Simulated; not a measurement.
Reaction (ligand exchange at the Sn–C bond): `N#[C][SnH]([Cl])[Cl]` + CH₃NH₂ → `C[NH][SnH]([Cl])[Cl]` + `C#N`

Gas-phase electronic energies from the program, PBE0-D4/def2-TZVP geometries. CBS: MP2 limit from def2 TZ/QZ plus the TZ coupled-cluster correction, frozen cores. This one scheme is used for every species. Elements past krypton have def2 core potentials. For Sn outer-core shells are correlated without core-valence functions, which leaves a few kJ/mol of doubt a bond. Each species was taken in one conformer, which may not be the lowest.

```tsv
species	CCSD(T)/def2-TZVPP energy (Eh)
`N#[C][SnH]([Cl])[Cl]`	-1226.48902
CH₃NH₂	-95.69970
`C[NH][SnH]([Cl])[Cl]`	-1228.90986
`C#N`	-93.27732
```

Work out ΔE.

ΔE = (-1228.90986) + (-93.27732) − (-1226.48902) − (-95.69970) = 0.00154 Eh = +4.0 kJ/mol. CCSD(T)/CBS gives -1.2 kJ/mol.

Largest T1 diagnostic among the species: 0.014.

In def2-TZVPP, CCSD(T) changes the Hartree–Fock value by −10.0 kJ/mol (the triples alone add −1.5 kJ/mol) and MP2 changes it by −12.8 kJ/mol. Leaving LDA and LC-ωPBE aside and taking each functional with its dispersion term where it has one, the values, not all of them listed here, spread over 9.5 kJ/mol, from BLYP-D4 to PBE-QIDH. LDA lies −9.1 kJ/mol from PBE without D4. From BLYP to BHLYP (50 % exact exchange), in def2-TZVPP and without D4, ΔE moves by +3.7 kJ/mol.

Wall-clock times of runs on species here (3 to 10 atoms): BLYP-D4/def2-TZVPP single point (4 runs), 0.3 to 1.9 s each; PBE0-D4/def2-TZVP vibrational analysis (4 runs), 3.6 s to 2 min each. They ran on 2 to 4 threads of Arm Neoverse V1 (where recorded). Some hosts were shared, and the program was a development build.
